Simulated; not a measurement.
`[NH2][AlH][CH2][SiH3]`. Total charge 0; spin multiplicity 1.

```json
{"atom": "N1", "x (Å)": "-1.9841", "y (Å)": "0.4109", "z (Å)": "-0.8607"}
{"atom": "Al2", "x (Å)": "-0.5847", "y (Å)": "-0.6118", "z (Å)": "-1.2050"}
{"atom": "C3", "x (Å)": "1.1165", "y (Å)": "-0.1652", "z (Å)": "-0.3585"}
{"atom": "Si4", "x (Å)": "0.9859", "y (Å)": "0.1693", "z (Å)": "1.4679"}
{"atom": "H5", "x (Å)": "-1.9832", "y (Å)": "1.2028", "z (Å)": "-0.2381"}
{"atom": "H6", "x (Å)": "-2.9040", "y (Å)": "0.2739", "z (Å)": "-1.2469"}
{"atom": "H7", "x (Å)": "-0.7929", "y (Å)": "-1.8420", "z (Å)": "-2.1818"}
{"atom": "H8", "x (Å)": "1.5202", "y (Å)": "0.7340", "z (Å)": "-0.8410"}
{"atom": "H9", "x (Å)": "1.8370", "y (Å)": "-0.9710", "z (Å)": "-0.5335"}
{"atom": "H10", "x (Å)": "2.2965", "y (Å)": "0.4867", "z (Å)": "2.1025"}
{"atom": "H11", "x (Å)": "0.4166", "y (Å)": "-1.0111", "z (Å)": "2.1779"}
{"atom": "H12", "x (Å)": "0.0761", "y (Å)": "1.3234", "z (Å)": "1.7171"}
```

(1) Give the diagnostics of a CCSD(T)/def2-TZVPP run (frozen core). (Best estimate.)

Results:

(1) The calculation gave: T1 = 0.0111, largest single amplitude 0.020, largest double 0.016, (T) share of the correlation energy 3.5 %, 9 CCSD cycles. The RHF solution is stable towards an unrestricted one. T1 lies under the customary mark of 0.02 for closed shells.
